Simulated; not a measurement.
Fm2+, configuration [Rn] 5f12.

Calculated with a radial shooting solver on a logarithmic mesh with Libxc functionals: scalar-relativistic Kohn-Sham, r2SCAN, spin-polarised, spherical densities, finite nucleus; open shells are filled with parallel spins first (spin-orbit coupling, left out, can overturn this in heavy ions); meta-GGA in the generalised Kohn-Sham scheme; Fermi nuclear charge, rms radius 5.89 fm (estimated from 0.836 A^(1/3) + 0.57 fm).

Energy parts (Ry):
total: -69392.4453
kinetic: 84791.0468
electron-nucleus: -178510.5289
Hartree: 25427.5768
exchange-correlation: -1100.5400

Orbitals (lengths in bohr, moments of r in powers of bohr):
1s down: occ. 1; eigenvalue (Ry) -10490.13; <r> 0.01200
1s up: occ. 1; eigenvalue (Ry) -10490.13; <r> 0.01200
2s up: occ. 1; eigenvalue (Ry) -2030.802; <r> 0.05031
2s down: occ. 1; eigenvalue (Ry) -2030.802; <r> 0.05031
2p up: occ. 3; eigenvalue (Ry) -1632.397; <r> 0.04811
2p down: occ. 3; eigenvalue (Ry) -1632.397; <r> 0.04811
3s up: occ. 1; eigenvalue (Ry) -528.0157; <r> 0.1301
3s down: occ. 1; eigenvalue (Ry) -527.9854; <r> 0.1300
3p up: occ. 3; eigenvalue (Ry) -419.1981; <r> 0.1363
3p down: occ. 3; eigenvalue (Ry) -419.1656; <r> 0.1363
3d up: occ. 5; eigenvalue (Ry) -336.4432; <r> 0.1247
3d down: occ. 5; eigenvalue (Ry) -336.4182; <r> 0.1247
4s up: occ. 1; eigenvalue (Ry) -142.1791; <r> 0.2793
4s down: occ. 1; eigenvalue (Ry) -142.1656; <r> 0.2793
4p up: occ. 3; eigenvalue (Ry) -106.6631; <r> 0.3043
4p down: occ. 3; eigenvalue (Ry) -106.6553; <r> 0.3043
4d up: occ. 5; eigenvalue (Ry) -74.97045; <r> 0.3147
4d down: occ. 5; eigenvalue (Ry) -74.96001; <r> 0.3147
4f up: occ. 7; eigenvalue (Ry) -42.97487; <r> 0.3047
4f down: occ. 7; eigenvalue (Ry) -42.95052; <r> 0.3047
5s up: occ. 1; eigenvalue (Ry) -33.52137; <r> 0.5691
5s down: occ. 1; eigenvalue (Ry) -33.44207; <r> 0.5685
5p up: occ. 3; eigenvalue (Ry) -22.22231; <r> 0.6448
5p down: occ. 3; eigenvalue (Ry) -22.11289; <r> 0.6440
5d up: occ. 5; eigenvalue (Ry) -11.36467; <r> 0.7443
5d down: occ. 5; eigenvalue (Ry) -11.23638; <r> 0.7438
6s up: occ. 1; eigenvalue (Ry) -5.62008; <r> 1.255
6s down: occ. 1; eigenvalue (Ry) -5.52552; <r> 1.261
6p up: occ. 3; eigenvalue (Ry) -2.99652; <r> 1.585
6p down: occ. 3; eigenvalue (Ry) -2.93861; <r> 1.597
5f up: occ. 7; eigenvalue (Ry) -1.49589; <r> 1.097
5f down: occ. 5; eigenvalue (Ry) -1.38070; <r> 1.113
7s up: occ. 0; eigenvalue (Ry) -1.09302; <r> 3.233
7s down: occ. 0; eigenvalue (Ry) -1.07854; <r> 3.262
6d up: occ. 0; eigenvalue (Ry) -0.92495; <r> 2.600
6d down: occ. 0; eigenvalue (Ry) -0.90339; <r> 2.640

The highest occupied level is 5f down at -18.785 eV. The spin density at the nucleus is -4.11 e/bohr^3 (1s 0.03, 2s -0.95, 3s -17.04, 4s 21.87, 5s -59.55, 6s 51.52).

The run behind this took 0.48 s of wall time on one thread (processor not recorded).
